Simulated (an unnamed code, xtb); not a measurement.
Final energies of C3H6Ge2, multiplicity 1 in kcal/mol relative to the start "C1=[CH][GeH2][Ge][CH2]1", each level at its own relaxed geometry (xtb for GFN2-xTB, else the unnamed code in def2-TZVP; the unnamed code runs restricted). A star marks a level that ends at another structure (bonds, symmetry or shape) than PBE0. These are local relaxations, not a global search.

Each isomer stands in the conformation that its start led to.

The structure taken as zero, at PBE0/def2-TZVP:

```xyz
11

C      1.3839    -0.6488     0.0952
Ge     0.1582    -2.0635    -0.6542
Ge    -1.6301    -0.3312    -0.4784
C     -0.4605     1.0473     0.2463
C      0.8143     0.7015     0.4180
H      2.2191    -0.5606    -0.6163
H      1.8582    -1.0950     0.9827
H     -2.7966    -0.6498     0.4853
H     -2.2793     0.1171    -1.8082
H     -0.7850     2.0502     0.5082
H      1.5177     1.4329     0.8215
```
Charge 0, spin multiplicity 1.

```json
[
 {"start": "[CH]1=[GeH][CH2][GeH]=[CH]1", "ends at PBE0 as": "same bonds (C2)", "GFN2-xTB": "34.8*", "PBE": "18.4", "PBE0": "…"},
 {"start": "C1=[CH][GeH2][Ge][CH2]1", "ends at PBE0 as": "same bonds (Cs)", "GFN2-xTB": "0.0", "PBE": "0.0", "PBE0": "0.0"},
 {"start": "C#[C][Ge]([CH3])=[GeH2]", "ends at PBE0 as": "same bonds (C1)", "GFN2-xTB": "24.1*", "PBE": "24.5", "PBE0": "…"},
 {"start": "C=[C]1[GeH]=[Ge@SP2]1[CH3]", "ends at PBE0 as": "formed Ge–H (bonds: 1 C–C, 3 C–Ge, 5 C–H, 1 Ge–Ge, 2 Ge–H) (C1)", "GFN2-xTB": "11.5*", "PBE": "13.9", "PBE0": "…"}
]
```

Task: Estimate the withheld PBE0 energies.

Result: 
- [CH]1=[GeH][CH2][GeH]=[CH]1, PBE0: 24.5
- C#[C][Ge]([CH3])=[GeH2], PBE0: 28.6
- C=[C]1[GeH]=[Ge@SP2]1[CH3], PBE0: 20.0

* [CH]1=[GeH][CH2][GeH]=[CH]1, GFN2-xTB: same bonds (C2); against PBE0: C–Ge 1.99/2.01 against 1.89/1.96 Å; C–C 1.31 against 1.37 Å; sorted bond angles differing by up to 15°; C–C–Ge–H torsions 102° against 134/135°.
* C#[C][Ge]([CH3])=[GeH2], GFN2-xTB: same bonds (C1); against PBE0: Ge–Ge 2.52 against 2.30 Å; Ge–H 1.61/1.64 against 1.54/1.55 Å; sorted bond angles differing by up to 38°; C–Ge–Ge–H torsions 8/69/82/158° against 48/54/168/173°.
* C=[C]1[GeH]=[Ge@SP2]1[CH3], GFN2-xTB: lost Ge–Ge (bonds: 1 C–C, 3 C–Ge, 5 C–H, 1 Ge–H) (C1).

[CH]1=[GeH][CH2][GeH]=[CH]1 at PBE0: The multiplicity was held at 1; other spin states were not compared, and one may lie lower.
